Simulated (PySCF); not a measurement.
A GIAO shielding run with PySCF 2.14.0 with density-fitted response routines (density fitting, non-relativistic, gas phase) on `CC[O][Ga]1[CH2]CC[CH2]1`, C6H13GaO:

```
$ OMP_NUM_THREADS=1 python probes_run.py task.json out

{"job": {"kind": "nmr", "xc": "PBE", "basis": "pcSseg-1", "pop": false}, "charge": 0, "multiplicity": 1}
C      2.849238     0.776824     0.569927
C      2.963655    -0.531646    -0.187062
O      1.748565    -1.122996    -0.543158
Ga     0.070369    -0.572326    -0.309349
C     -1.583746    -1.481436    -0.891281
C     -2.583530    -0.325278    -0.734983
C     -2.258269     0.548588     0.494425
C     -0.797369     1.022708     0.486278
H      2.318842     1.539665    -0.023406
H      2.300720     0.645472     1.516875
H      3.847584     1.173691     0.811412
H      3.540114    -1.253255     0.423128
H      3.558981    -0.366734    -1.105889
H     -1.817123    -2.304077    -0.192452
H     -1.566279    -1.912151    -1.902315
H     -2.542444     0.314790    -1.635485
H     -3.623602    -0.686988    -0.667101
H     -2.965090     1.394245     0.546467
H     -2.437847    -0.053725     1.403802
H     -0.661473     1.885401    -0.190230
H     -0.431959     1.330849     1.476383
```

Hardware: 1 thread of an Arm Neoverse V1, shared host. The job also computes ring-centre shieldings.

Q: How large is the calculation?

A: 88 electrons, 225 basis functions and 1240 auxiliary functions.

Q: How long does it take, and how much memory does it need?

A: 62 s of wall time, with 14 SCF cycles; peak memory 0.91 GiB. Times on a shared host scatter by some tens of per cent.

Q: And these other runs on the same molecule and hardware: GIAO shielding at PBE0/pcSseg-1?

A: PBE0/pcSseg-1: 225 functions, 45 s.
